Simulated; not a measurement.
Cartesian coordinates in Å:
```
Si -0.644 -1.781 1.035
Si -0.616 0.140 -0.308
C 1.129 0.822 -0.498
S 1.164 2.343 -1.483
H -2.030 -2.304 1.179
H 0.204 -2.846 0.432
H -0.111 -1.473 2.391
H -1.171 -0.166 -1.653
H -1.463 1.194 0.320
H 1.615 0.976 0.468
H 1.736 0.103 -1.054
H 0.188 2.992 -0.828
```

The species carries charge 0 and has multiplicity 1.

(1) List the PBE/def2-TZVPP orbital energies in eV. (Estimate.)

## Answers

(1) The program gave: Occupied: -2395.88, -1779.64, -1779.53, -269.84, -208.80, -154.98, -154.88, -154.68, -137.40, -137.33, -94.13, -94.12, -94.12, -94.05, -94.05, -94.05, -19.57, -16.07, -13.81, -12.37, -11.21, -10.02, -9.30, -8.78, -8.64, -8.18, -7.98, -7.12, -5.61. Lowest empty: -1.24, -0.53, -0.23, 0.00, 0.12, 0.49, 0.88, 1.05.
